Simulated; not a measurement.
Coupled-cluster diagnostics for TiCp2(CN)2 (C₁₂H₁₀N₂Ti).

Geometry of the singlet (PBE-D4/def2-SVP):

```xyz
25

Ti   -0.041    0.263    0.155
C    -0.480   -2.043    0.385
C    -1.457   -1.364    1.160
C    -0.783   -0.676    2.216
C     0.609   -0.942    2.100
C     0.805   -1.767    0.952
H    -0.676   -2.669   -0.493
H    -2.536   -1.335    0.967
H    -1.256   -0.027    2.961
H     1.394   -0.563    2.762
H     1.769   -2.143    0.590
C     0.907   -0.489   -1.868
C     1.556    0.733   -1.547
C     0.580    1.775   -1.582
C    -0.670    1.198   -1.941
C    -0.479   -0.207   -2.094
H     1.383   -1.474   -1.934
H     2.612    0.857   -1.281
H     0.758    2.828   -1.336
H    -1.617    1.736   -2.056
H    -1.254   -0.933   -2.367
C    -1.746    1.419    0.540
N    -2.702    2.067    0.785
C     1.290    1.513    1.183
N     2.031    2.243    1.743
```

Correlated methods freeze 19 core orbitals; core or outer-core shells of Ti are correlated, in sets that lack core-valence functions.

Q: Estimate the CCSD(T) correlation energy, the shares of MP2 and (T), T1 and the reference's ⟨S²⟩ for: charge 0, singlet, own geometry in def2-SVP; and the rough time on 2 threads of AMD EPYC 7R13 on a shared host and a share (18 GiB) of an NVIDIA H100 80GB HBM3.

A: 
| state | basis | correlation (eV) | MP2 share (%) | (T) share (%) | T1 | ⟨S²⟩ (pure) | wall time |
| --- | --- | --- | --- | --- | --- | --- | --- |
| charge 0, singlet, own geometry | def2-SVP | -66.095 | 94.3 | 5.4 | 0.016 | 0.00 (0.00) | 21 s |
Customary marks for T1 are 0.02 (closed shells), 0.045 (open shells) and about 0.05 (3d metals). T1 stays under 0.02 throughout.
